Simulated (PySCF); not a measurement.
A side-by-side comparison of computed properties.

First species: C₅H₁₅NSi₂.
InChI=1S/C5H15NSi2/c1-3-4-5-7-8-6-2/h3-4,6H,5,7-8H2,1-2H3/b4-3+

Second species: 1,2,3-trimethylbenzene, C₉H₁₂.
Cartesian coordinates in Å at the GFN2-xTB level; atoms count from 1:
```
atom  x, y, z in Å
C1    -2.1216   -1.4511   -0.0750
C2    -1.2139   -0.2569    0.0070
C3    -1.7722    1.0148   -0.0047
C4    -0.9777    2.1418    0.0788
C5     0.3934    2.0030    0.1780
C6     0.9775    0.7445    0.1889
C7     2.4683    0.6204    0.2971
C8     0.1730   -0.3956    0.0969
C9     0.8244   -1.7482    0.1123
H10   -1.9751   -2.1107    0.7793
H11   -3.1615   -1.1338   -0.0862
H12   -1.9329   -2.0223   -0.9840
H13   -2.8452    1.1217   -0.0796
H14   -1.4258    3.1246    0.0685
H15    1.0204    2.8809    0.2463
H16    2.7455   -0.0198    1.1336
H17    2.9231    1.5971    0.4425
H18    2.8859    0.1828   -0.6102
H19    0.1308   -2.5356   -0.1607
H20    1.6617   -1.7753   -0.5828
H21    1.2128   -1.9655    1.1081
```

Levels: PBE0/pcSseg-1 for dipole moment, HOMO energy, LUMO energy and HOMO–LUMO gap; GFN2-xTB for rotational constant A and rotational constant C. Geometries: GFN2-xTB. All species are isolated and taken at one optimised geometry, non-relativistic unless stated; the electronic structure was computed with PySCF and density fitting.

Dipoles, sizes and rotational constants follow the conformer. The torsions of the flexible species, by atom-mapped SMILES:
- `[CH3:1]/[CH:2]=[CH:3]/[CH2:4][SiH2:5][SiH2:6][NH:7][CH3:8]`: C2–C3–C4–Si5 -100°, C3–C4–Si5–Si6 61°, C4–Si5–Si6–N7 -174°, Si5–Si6–N7–C8 -54°

Values for the first species:

```
Dipole moment         : 0.84 D
HOMO energy           : -6.54 eV
LUMO energy           : -0.16 eV
HOMO–LUMO gap         : 6.38 eV
Rotational constant A : 2.322 GHz
Rotational constant C : 0.534 GHz
```

(1) Estimate the same properties for the second species, and the change in each.

Results:

(1) 
```tsv
property	first	second	second less first
dipole moment	0.84 D	0.78 D	-0.06 D
HOMO energy	-6.54 eV	-6.71 eV	-0.17 eV
LUMO energy	-0.16 eV	0.10 eV	+0.26 eV
HOMO–LUMO gap	6.38 eV	6.81 eV	+0.43 eV
rotational constant A	2.322 GHz	2.247 GHz	-0.075 GHz
rotational constant C	0.534 GHz	1.004 GHz	+0.470 GHz
```

On the first: A dipole of 0.84 D is allowed in C1, and pure rotational transitions are dipole-allowed. In atomic units the dipole is 0.33 e·bohr (1 au = 2.5417 D).

On the second: The dipole equals about 2.6 × 10⁻³⁰ C·m (1 D = 3.33564 × 10⁻³⁰ C·m).

Timing: of two timed runs behind this (PBE0/pcSseg-1 NMR shielding; inputs of 21 to 23 atoms), the shorter took 49 s of wall time and the longer 70 s, on one thread (processor not recorded).
